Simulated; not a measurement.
System: C2H4F2, charge 0, singlet. C2H4F2 (SMILES CC(F)F).
B3LYP-D3(BJ)/def2-TZVP minimum from the program:
```
C
F 1 1.3715
F 1 1.3715 2 106.89
H 1 1.0925 2 107.35 3 -114.92
C 1 1.5016 4 114.35 3 -122.69
H 5 1.0898 1 109.82 4 -59.96
H 5 1.0898 6 109.06 1 -120.38
H 5 1.0899 6 109.33 7 -119.49
```
Charge 0, spin multiplicity 1.

Property: enthalpy of formation at 298 K (by atomisation, with harmonic B3LYP-D3(BJ) thermal terms and the atoms' measured values of the G2/97 table; no spin-orbit terms), in kcal/mol. UHF or UKS for unpaired electrons; spin-orbit terms are left out. CBS(X,Y): correlation extrapolated as X^-3, Hartree-Fock from the larger set (Q,5: extrapolated as (X+1)exp(-9√X)). A bracket is a step between two methods taken in the basis named. Functionals run without relativity, which enters their misses. 'core' is core correlation in cc-pwCVTZ, 'X2C' scalar relativity in cc-pVTZ-DK, both at CCSD(T). Where a partner has so few electrons that a lower coupled-cluster level is exact, that level stands in.

Measured: -118.8 kcal/mol, -497.0 kJ/mol (CRC Handbook, as tabulated in the package chemicals); atomic spin-orbit terms, which the calculations lack, would raise the computed values.

### Question
What does PBE/def2-TZVPD give here, and how do the other levels compare?

### Answer
PBE gives -137.9 kcal/mol, 19.1 kcal/mol below it. Errors of the others: r2SCAN/def2-TZVPD -3.1; B3LYP/def2-TZVPD 3.7; PBE0/def2-TZVPD -2.0; CCSD(T)/CBS(cc-pVQZ,cc-pV5Z) + core + X2C -2.6; CCSD(T)/CBS(cc-pVQZ,cc-pV5Z) + [CCSDT(Q) - CCSD(T)]/cc-pVDZ + core + X2C -3.2 kcal/mol. Nearer than PBE: r2SCAN/def2-TZVPD, B3LYP/def2-TZVPD, PBE0/def2-TZVPD, CCSD(T)/CBS(cc-pVQZ,cc-pV5Z) + core + X2C, CCSD(T)/CBS(cc-pVQZ,cc-pV5Z) + [CCSDT(Q) - CCSD(T)]/cc-pVDZ + core + X2C. The highest level lies far from the tabulated value, which was not checked at its source: the missing atomic spin-orbit terms account for part of the gap, and a fault of the table is possible. The molecule has only one distinct conformer, so that is not the cause.
